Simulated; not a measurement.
Numerical settings for neutral francium, [Rn] 7s1. All-electron calculation, non-relativistic Kohn-Sham, PBEsol, spin-polarised, spherical densities, point nucleus; open shells are filled with parallel spins first (spin-orbit coupling, left out, can overturn this in heavy ions); relativity is left out, which matters for an element this heavy. Program: a radial shooting solver on a logarithmic mesh with Libxc functionals. The defaults (mesh step 0.008 in ln r, mesh end at 40 bohr or more with all orbitals vanishing there, Anderson mixing 0.5 over 9 steps, residual threshold near 1e-9 with the energy settled to 1e-9 hartree or 1e-11 of itself, here a cap of 63 iterations) give E = -22474.797 hartree and 7s at -2.134 eV in 14 iterations. Run on one thread of a shared host, so times are rough (Arm Neoverse V1): 0.26 s of CPU time, 0.26 s wall, 14 iterations on 2728 mesh points. Changes against that run (0 stands for a change within the tolerance of the run):

| setting | iterations | converged | E (mhartree) | e(7s) (meV) | CPU (s) |
|---|---|---|---|---|---|
| mesh step in ln r 0.12 | 4 | no | diverged | - | 0.02 |
| mesh step in ln r 0.08 | 2 | no | diverged | - | 0.02 |
| mesh step in ln r 0.005 | 14 | yes | 0 | 0 | 0.41 |
| mesh end (bohr) 3 | 14 | level above zero | +5.69e+03 | +8.52e+04 | 0.2 |
| mesh end (bohr) 12 | 13 | yes | +2.86 | +157 | 0.23 |
| residual threshold 0.1 | 8 | yes | 0 | +1.91 | 0.18 |
| residual threshold 1e-16 | 63 | no | 0 | 0 | 0.61 |
| mixing 2.5 | 17 | yes | 0 | 0 | 0.31 |
| linear mixing, mixing 0.05 | 63 | no | +0.327 | -62.8 | 0.98 |
| linear mixing, mixing 0.8 | 43 | yes | 0 | 0 | 0.64 |
| mixing history 3 | 18 | yes | 0 | 0 | 0.3 |
| iteration cap 2 | 2 | no | +217 | -1.65e+03 | 0.06 |

Settled on a wrong energy, with an occupied level pushed above zero by the early mesh end: mesh end (bohr) 3 (+5.69 hartree). Apart from these: settings that end as converged yet miss the energy by more than 1 mhartree: mesh end (bohr) 12 (+0.00286 hartree). A mesh that ends early acts as a hard wall.
